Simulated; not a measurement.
Po8+, configuration [Kr] 4d10 4f14 5s2 5p5 5d9 (not the ground configuration).

Calculated with a radial shooting solver on a logarithmic mesh with Libxc functionals: scalar-relativistic Kohn-Sham, LDA (Slater exchange, Perdew-Wang correlation), spin-polarised, spherical densities, finite nucleus; open shells are filled with parallel spins first (spin-orbit coupling, left out, can overturn this in heavy ions); Fermi nuclear charge, rms radius 5.5628 fm.

Energy parts (eV):
| part | energy |
|---|---|
| total | -602842.58 |
| kinetic | 685545.88 |
| electron-nucleus | -1499644.13 |
| Hartree | 221784.90 |
| exchange-correlation | -10529.23 |

Orbitals (lengths in bohr, moments of r in powers of bohr; <r^-3> diverges for s and p1/2; r(max) is where P^2 peaks):
orbital,occ.,eigenvalue (eV),r(max),<r^-3>
1s up,1,-93258.88,0.009489,-
1s down,1,-93258.67,0.009489,-
2s up,1,-16931.88,0.05530,-
2s down,1,-16931.62,0.05530,-
2p up,3,-14473.13,0.04623,32540
2p down,3,-14472.85,0.04623,32540
3s up,1,-4198.238,0.1560,-
3s down,1,-4198.027,0.1560,-
3p up,3,-3497.881,0.1566,7619
3p down,3,-3497.654,0.1566,7619
3d up,5,-2802.398,0.1275,911.2
3d down,5,-2802.145,0.1275,911.2
4s up,1,-1065.275,0.3497,-
4s down,1,-1064.904,0.3497,-
4p up,3,-835.5659,0.3697,1904
4p down,3,-835.1756,0.3697,1905
4d up,5,-575.7801,0.3748,202.8
4d down,5,-575.3316,0.3748,203.0
4f up,7,-290.3391,0.3338,42.34
4f down,7,-289.8135,0.3337,42.41
5s up,1,-285.9215,0.7493,-
5s down,1,-284.2156,0.7485,-
5p up,3,-218.6250,0.8315,398.5
5p down,2,-216.8491,0.8309,398.8
5d up,5,-141.5374,0.9674,33.01
5d down,4,-139.8997,0.9683,32.78

The highest occupied level is 5d down at -139.90 eV. Summed over all electrons, <r^2> = 24.86 bohr^2, which gives a Langevin (diamagnetic) susceptibility term of -19.7 x 10^-6 cm^3/mol. The density falls to 0.001 e/bohr^3 at r = 2.52 bohr.

Cost: the calculation behind this took 0.33 s (wall time) on one thread (processor not recorded).
